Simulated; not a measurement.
Q: Species: Pa58+. Configuration: [Ar] 3d10 4s2 4p3 (the NIST ground configuration). Method: Dirac Kohn-Sham, RPBE, spin-unpolarised, spherical densities, point nucleus; open shells fill j = l - 1/2 first; computed with a radial shooting solver on a logarithmic mesh with Libxc functionals. Some entries of the table are withheld. Estimate them.

orbital  occ.  eigenvalue (hartree)  <1/r> (bohr^-1)  r(max) (bohr)
1s1/2       2             -4270.150            120.7       0.008270
2s1/2       2             -894.4159            30.47        0.04929
2p1/2       2                   (1)            30.33            (2)
2p3/2       4                   (3)            22.54            (4)
3s1/2       2             -311.4982            11.29         0.1380
3p1/2       2             -299.4197            11.17         0.1278
3p3/2       4             -267.4674            9.119         0.1446
3d3/2       4             -249.0543            8.996         0.1110
3d5/2       6             -242.4335            8.578         0.1155
4s1/2       2             -151.4295            5.446         0.2907
4p1/2       2             -146.1054            5.364            (5)
4p3/2       1             -135.1252            4.647            (6)
4d3/2       0             -127.2099            4.533         0.2923
4d5/2       0             -124.9072            4.385         0.2992
5s1/2       0             -89.41151            3.185         0.5109

A: 
(1) 2p1/2 eigenvalue (hartree): -866.8362
(2) 2p1/2 r(max) (bohr): 0.03529
(3) 2p3/2 eigenvalue (hartree): -733.0934
(4) 2p3/2 r(max) (bohr): 0.04407
(5) 4p1/2 r(max) (bohr): 0.2847
(6) 4p3/2 r(max) (bohr): 0.3108

The calculation behind this took 0.12 s of wall time on one thread (processor not recorded).
